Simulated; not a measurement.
N3+, 4 electrons, occupied as 1s1.5 2s2 3s0.5 (fractional occupations, a model configuration).

Method: non-relativistic Kohn-Sham, Wu-Cohen GGA, spin-polarised, spherical densities, point nucleus; open shells are filled with parallel spins first; computed with a radial shooting solver on a logarithmic mesh with Libxc functionals.

Energy parts (eV):
total: -1167.502
kinetic: 1165.439
electron-nucleus: -2518.804
Hartree: 297.451
exchange-correlation: -111.588

Orbitals (lengths in bohr, moments of r in powers of bohr; r(90%) holds 90 % of the orbital's charge):
orbital	occ.	eigenvalue (eV)	<r^4>	r(90%)	<1/r>
1s up	1	-494.3671	0.01156	0.398	6.792
1s down	0.5	-482.1263	0.01209	0.402	6.740
2s up	1	-77.2463	2.773	1.60	1.406
2s down	1	-76.3151	2.814	1.61	1.397
2p up	0	-67.2628	2.333	1.53	1.357
2p down	0	-66.1134	2.406	1.55	1.335
3s up	0.5	-26.1156	105.4	3.96	0.5174
3d up	0	-20.2845	95.77	3.91	0.4636

The highest occupied level is 3s up at -26.116 eV. The configuration is held as typed, so some empty levels lie below it. Summed over all electrons, <r^2> = 6.900 bohr^2, which gives a Langevin (diamagnetic) susceptibility term of -5.46 x 10^-6 cm^3/mol. Spin moment in Bohr magnetons: 1.

Cost: the calculation behind this took 0.06 s (wall time) on one thread (processor not recorded).
